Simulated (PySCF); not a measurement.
The vertical singlet excitations below were computed for one of the candidates. Level of theory: TDDFT B3LYP/def2-SVPD, vertical, gas phase, core orbitals frozen in the response (PySCF 2.14.0, density-fitted response routines). Geometries: PBE0-D3(BJ)/def2-SVP, one conformer each. Relativistic effects are left out although some hold elements past zinc.

```
state  E (eV)       f
   S1    5.70   0.031
   S2    6.22   0.028
   S3    6.27   0.086
   S4    6.60   0.020
   S5    6.71   0.030
   S6    6.83   0.048
   S7    6.91   0.292
   S8    7.05  0.0091
   S9    7.18   0.024
  S10    7.23  0.0073
```

Orbital energies (eV): HOMO-3 -8.96, HOMO-2 -8.77, HOMO-1 -7.90, HOMO -7.30, LUMO -0.64, LUMO+1 -0.25, LUMO+2 0.12.

Question: Which candidate is it? All have the formula C2H12GeOSi2.
A. `C[C@@H]([SiH3])[SiH2][O][GeH3]`
B. `CCO[Si@H]([SiH3])[GeH3]`
C. `CO[Si@H](C[SiH3])[GeH3]`
D. `C[Si@@H]([GeH3])C[SiH2]O`

Answer: B. Its S1, at 5.70 eV, is the lowest among the candidates; the nearest of the others has S1 at 6.29 eV. S1 is HOMO→LUMO (92%). Löwdin shares by element: HOMO silicon 44%, oxygen 22%, germanium 11% (atoms not listed hold the other 23%); LUMO silicon 45%, germanium 17%, hydrogen 6% or more (atoms not listed hold the other 32%). At the same level the other candidates give, for their lowest levels:
- `CO[Si@@H]([GeH3])C[SiH3]`: 6.52 eV (f 0.010); 6.69 eV (f 0.027); 6.74 eV (f 0.017); 6.96 eV (f 0.017); 7.00 eV (f 0.076); T1 6.02 eV; HOMO -7.64, LUMO -0.18 eV
- `C[C@@H]([SiH3])[SiH2][O][GeH3]`: 6.29 eV (f 0.002); 6.84 eV (f 0.006); 6.94 eV (f 0.035); 7.14 eV (f 0.040); 7.16 eV (f 0.000); T1 6.07 eV; HOMO -7.69, LUMO -0.46 eV
- `C[Si@@H]([GeH3])C[SiH2]O`: 6.58 eV (f 0.017); 6.88 eV (f 0.012); 6.90 eV (f 0.015); 6.97 eV (f 0.104); 7.17 eV (f 0.044); T1 6.22 eV; HOMO -7.69, LUMO -0.32 eV

Conformer computed: `[CH3:1][CH2:2][O:3][Si@H:4]([SiH3:5])[GeH3:6]`: C1–C2–O3–Si4 -174°, C2–O3–Si4–Si5 -58°.
Triplets come from the Tamm–Dancoff approximation.

Run times: 4 timed runs behind this (TDDFT B3LYP/def2-SVPD; inputs of 18 atoms) needed 5.3 to 11 min of wall time each, on one thread of Arm Neoverse N1 or Arm Neoverse V1. The hosts were shared, so the times are rough.
